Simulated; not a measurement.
Compare A (`CO[SiH2][BH][AlH2]`) with its isomer B (`[BH2][AlH][O][SiH2]C`).

Computed with an electronic-structure code on PBE0-D4/def2-TZVP structures; ΔE is electronic, products minus reactants. CCSD(T)/CBS is the MP2 limit (def2-TZVPP, def2-QZVPP) plus CCSD(T) − MP2 in def2-TZVPP, frozen cores. Functionals use def2-TZVPP. B3LYP here is the variant with VWN-RPA as its local correlation; programs differ in this. Each species was taken in one conformer, which may not be the lowest.

A:

```xyz
13

C     2.004    0.933    1.332
O     1.880   -0.230    0.551
Si    0.687   -0.414   -0.574
B    -1.207   -0.243    0.042
Al   -2.862   -0.830   -1.126
H     2.806    0.777    2.056
H     2.259    1.804    0.715
H     1.081    1.155    1.881
H     0.803    0.643   -1.637
H     0.961   -1.733   -1.202
H    -1.418    0.266    1.111
H    -3.477   -2.290   -0.961
H    -3.517    0.160   -2.187
```

B:

Z-matrix (Å, degrees):
```
Si
C 1 1.861
O 1 1.626 2 110.9
H 1 1.490 2 109.8 3 120.6
H 1 1.492 2 109.5 3 -121.1
H 2 1.093 1 110.9 3 -59.7
H 2 1.094 1 110.4 3 -179.5
H 2 1.093 1 111.1 3 60.8
Al 3 1.688 1 170.9 2 -139.4
B 9 2.122 3 118.3 1 3.3
H 9 1.590 3 116.6 1 -176.9
H 10 1.200 9 122.8 3 -90.5
H 10 1.200 9 122.8 3 89.8
```

Which is lower in electronic energy at CCSD(T)/CBS, and by how much? (Estimate.)

The calculation gave: B, by 276.5 kJ/mol.

Give E(B) − E(A) in kJ/mol with MP2/def2-TZVPP, B3LYP, r2SCAN-D4, PBE-D4, B3LYP-D4, ωB97M-V, HF/def2-TZVPP. (Best estimate.)

Computed: MP2/def2-TZVPP -289.5, B3LYP -269.9, r2SCAN-D4 -267.7, PBE-D4 -244.6, B3LYP-D4 -268.1, ωB97M-V -274.1, HF/def2-TZVPP -285.9. None reverses the order clearly.

Largest T1 diagnostic: 0.013.

From PBE to PBE0 (25 % exact exchange), in def2-TZVPP and without D4, E(B) − E(A) moves by −11.6 kJ/mol.

Wall-clock times of runs on species here (13 atoms): PBE-D4/def2-TZVPP single point (2 runs), 3.3 to 3.7 s each; PBE0-D4/def2-TZVPP single point (2 runs), 3.7 to 3.9 s each; B3LYP-D4/def2-TZVPP single point (2 runs), 6 to 6.5 s each; wB97M-V/def2-TZVPP single point (2 runs), 15 s each; PBE0-D4/def2-TZVP relaxation (2 runs), 68 to 81 s each; CCSD(T)/def2-TZVPP single point (2 runs), 2.1 to 3 min each. They ran on 4 threads of Arm Neoverse V1 or Intel Xeon Platinum 8175M. The hosts were shared with other jobs. The program was a development build.
